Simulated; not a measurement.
Input:

Input:
```yaml
crystal:
  periodic: [false, false, false]
  atoms:
    - {symbol: Si, position_ang: [-1.15055499, -0.02000691, 0.08101546]}
    - {symbol: Ge, position_ang: [1.15081028, 0.09139859, -0.35772276]}
    - {symbol: H, position_ang: [-1.95379051, 1.18791255, 0.28759775]}
    - {symbol: H, position_ang: [-1.94118768, -1.22139624, -0.20006627]}
    - {symbol: H, position_ang: [1.92793119, -1.21523134, -0.21780920]}
    - {symbol: H, position_ang: [1.92947302, 1.17705863, 0.38050602]}
basis:
  gaussian:
    orbitals: def2-TZVP
hamiltonian:
  xc: b3lyp
  dispersion: d3bj
total_charge: 1
magnetization: {spin_polarized: true, initial_magnetization: 1}
relax: {f_tol: 0.002, max_steps: 150}
```

Problem. What final total energy does it print?

Solution. -2368.64031 Eh (B3LYP-D3(BJ)/def2-TZVP). The basis has 109 functions.
